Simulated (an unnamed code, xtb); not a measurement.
PBE against B3LYP (VWN5) for Cl2H4OSi2 (SMILES [SiH3]O[SiH](Cl)Cl), multiplicity 1. Each level is taken at its own relaxed geometries (xtb for GFN2-xTB; the unnamed code for the rest; where no basis is named, def2-TZVP; DFT functionals carry a dispersion term only where D3 is named).

The structure compared is the lowest at B3LYP (VWN5) among those that both levels reach and that pass the checks made (modes over 15 cm⁻¹, clear bonding, no singlet with degenerate open orbitals and, where defined, T1 under 0.022 for singlets or 0.03 for open shells and <S²> within 0.1 of the pure value). Its geometry at PBE:

```xyz
9

Si    -1.5410    -0.4566     0.0894
O     -0.0249     0.0156     0.5966
Si     1.4705     0.4439     0.1265
Cl     1.3973     2.1190    -1.0645
Cl     2.3516    -1.0773    -0.9408
H     -1.4407    -1.7329    -0.6779
H     -2.1396     0.6081    -0.7683
H     -2.3623    -0.6544     1.3169
H      2.2890     0.7346     1.3220
```
Charge 0, spin multiplicity 1.

```csv
quantity,GFN2-xTB,PBE,B3LYP (VWN5)
mean Cl–Si bond (Å),2.002,2.057,(withheld)
mean O–Si bond (Å),1.620,1.646,(withheld)
mean Si–H bond (Å),1.456,1.488,(withheld)
highest mode (cm⁻¹),2370,2246,(withheld)
harmonic zero-point energy (kcal/mol),25.04,25.95,(withheld)
```

Estimate the withheld B3LYP (VWN5) values from the levels shown.


- mean Cl–Si bond (Å), B3LYP (VWN5): 2.054
- mean O–Si bond (Å), B3LYP (VWN5): 1.630
- mean Si–H bond (Å), B3LYP (VWN5): 1.475
- highest mode (cm⁻¹), B3LYP (VWN5): 2315
- harmonic zero-point energy (kcal/mol), B3LYP (VWN5): 26.83

PBE − B3LYP (VWN5): mean Cl–Si bond (Å) +0.003; mean O–Si bond (Å) +0.016; mean Si–H bond (Å) +0.014; highest mode (cm⁻¹) -68; harmonic zero-point energy (kcal/mol) -0.88.

The ab initio and DFT runs are restricted. Only some starts were tried; other isomers or loose complexes may lie lower. Modes are matched by rank, not by symmetry. 

B3LYP (VWN5) is itself an approximate functional, so these are differences between two approximations. Differences are taken before rounding.
Bonds are judged by distance (1.2 times the sum of covalent radii, 1.32 for bridging hydrogen, 1.5 where pieces are held stiffly; atoms across a flat four-ring of two O, N, S or halogen bridges, and doubly bridged s-block atoms, are not joined).
